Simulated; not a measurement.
The numbers below are computed, except where a source is named.
Po II, configuration [Hg] 6p3. Code: a radial shooting solver on a logarithmic mesh with Libxc functionals. Model: scalar-relativistic Kohn-Sham, PBE, spin-unpolarised, spherical densities, point nucleus.

Unscreened Slater integrals over Kohn-Sham orbitals (hartree).

\begin{tabular}{lr}
integral & value \\ \hline
F0(6p,6p) & 0.34385 \\
F2(6p,6p) & 0.18601 \\
F0(6p,6s) & 0.38334 \\
G1(6p,6s) & 0.23316 \\
F0(6p,5d) & 0.42587 \\
F2(6p,5d) & 0.13111 \\
G1(6p,5d) & 0.047194 \\
G3(6p,5d) & 0.040837 \\
F0(6p,5p) & 0.43636 \\
F2(6p,5p) & 0.10134 \\
G0(6p,5p) & 0.016719 \\
G2(6p,5p) & 0.022675 \\
F0(6s,6s) & 0.44689 \\
F0(6s,5d) & 0.53022 \\
G2(6s,5d) & 0.10524 \\
F0(6s,5p) & 0.55048 \\
G1(6s,5p) & 0.042755 \\
F0(5d,5d) & 0.76965 \\
F2(5d,5d) & 0.40426 \\
F4(5d,5d) & 0.27126 \\
F0(5d,5p) & 0.85289 \\
F2(5d,5p) & 0.43524 \\
G1(5d,5p) & 0.53366 \\
G3(5d,5p) & 0.33336 \\
F0(5p,5p) & 0.97593 \\
F2(5p,5p) & 0.52704 \\
\end{tabular}

Derived for the open shells (J is the average intra-shell exchange parameter used in DFT+U). 6p: J = F2/5 = 0.03720 hartree.

Cost: the calculation behind this took 0.18 s on one thread (processor not recorded).
